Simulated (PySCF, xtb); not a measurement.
Ge(Cl)(Me)(OH)2 (CH5ClGeO2), SMILES [OH][Ge]([CH3])([OH])[Cl].

GFN2-xTB run with xtb 6.7.1 at its own geometry gives an orbital gap of 6.60 eV and a dipole moment of 2.34 D.

The structure is a stationary point at B3LYP-D3(BJ)/def2-SVP. This is a generated structure with no PubChem entry under its InChIKey; it may be hypothetical. One conformer was computed; it need not be the lowest.

Task: What does PySCF with PBE/def2-TZVP give? (Estimate from the structure and the level; the computed values follow.)

Result: gap 6.16 eV (levels -7.23 and -1.07 eV), dipole 0.76 D.
